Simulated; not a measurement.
Cf LIX, configuration [Kr] 4d4 (the NIST ground configuration). Method: scalar-relativistic Kohn-Sham, LB94 model potential, spin-polarised, spherical densities, finite nucleus; open shells are filled with parallel spins first (spin-orbit coupling, left out, can overturn this in heavy ions); Fermi nuclear charge, rms radius 5.84 fm (estimated from 0.836 A^(1/3) + 0.57 fm); computed with a radial shooting solver on a logarithmic mesh with Libxc functionals. Some entries of the table are withheld. Estimate them.

orbital  occ.  eigenvalue (hartree)  r(max) (bohr)  <r> (bohr)
1s down     1             -5114.761       0.007204     0.01238
1s up       1             -5114.751       0.007204     0.01238
2s up       1             -1078.587        0.04364     0.05188
2s down     1             -1078.519        0.04364     0.05187
2p up       3             -897.9498        0.03802     0.04923
2p down     3             -897.8931        0.03801     0.04922
3s up       1             -364.0314         0.1235      0.1328
3s down     1             -363.9633         0.1236      0.1329
3p up       3             -314.2013         0.1276      0.1378
3p down     3             -314.1529         0.1277      0.1379
3d up       5             -276.1368         0.1044      0.1253
3d down     5             -275.9977         0.1044      0.1254
4s up       1             -169.3681         0.2635      0.2680
4s down     1             -169.0498         0.2632      0.2677
4p up       3             -151.3168         0.2799         (1)
4p down     3             -150.9577         0.2796         (2)
4d up       4                   (3)         0.2751      0.2819
4d down     0                   (4)         0.2747      0.2815
5s up       0                   (5)         0.4715      0.4568
5s down     0                   (6)         0.4717      0.4573
5p up       0             -89.73377         0.5010      0.4825
5p down     0             -89.52792         0.5014      0.4832

Answer. 
(1) 4p up <r> (bohr): 0.2838
(2) 4p down <r> (bohr): 0.2835
(3) 4d up eigenvalue (hartree): -136.2571
(4) 4d down eigenvalue (hartree): -135.9264
(5) 5s up eigenvalue (hartree): -98.02001
(6) 5s down eigenvalue (hartree): -97.79576

The run behind this took 0.24 s of wall time on one thread (processor not recorded).
